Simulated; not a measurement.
Results of a calculation; reference values are marked as such.
The nickel ion Ni4+, 24 electrons, occupied as [Ar] 3d6. Code: a radial shooting solver on a logarithmic mesh with Libxc functionals. Model: non-relativistic Kohn-Sham, PW91, spin-polarised, spherical densities, point nucleus; open shells are filled with parallel spins first.

Local quantities along the radius. ELF = 1/(1 + alpha^2) is the electron localisation function; alpha = (tau - tau_W)/tau_unif compares the Pauli kinetic energy density with that of the uniform gas (summed over spins).

r (bohr)	ELF	alpha
0.00323	1.000	0.01674
0.004107	1.000	0.01789
0.005179	1.000	0.01940
0.006584	1.000	0.02158
0.00837	0.999	0.02471
0.01056	0.999	0.02919
0.01342	0.999	0.03632
0.01706	0.998	0.04798
0.02151	0.995	0.06742
0.02735	0.989	0.1049
0.03477	0.968	0.1816
0.04384	0.895	0.3423
0.05574	0.671	0.7009
0.07085	0.374	1.294
0.08936	0.284	1.587
0.1136	0.433	1.145
0.1444	0.690	0.6701
0.1821	0.809	0.4859
0.2315	0.769	0.5488
0.292	0.459	1.085
0.3712	0.196	2.027
0.4718	0.393	1.243
0.595	0.718	0.6261
0.7564	0.794	0.5092
0.9616	0.717	0.6279
1.213	0.485	1.030
1.542	0.174	2.180
1.96	0.032	5.529
2.472	0.004	16.01
3.142	0.000	67.16

On this mesh the ELF has minima near r = 0.089, 0.37 bohr, which separate the shells, and maxima near 0.21 (0.81), 0.76 (0.79).

The run behind this took 0.19 s (wall time) on one thread of Intel Xeon Platinum 8259CL. The host was shared with other jobs.
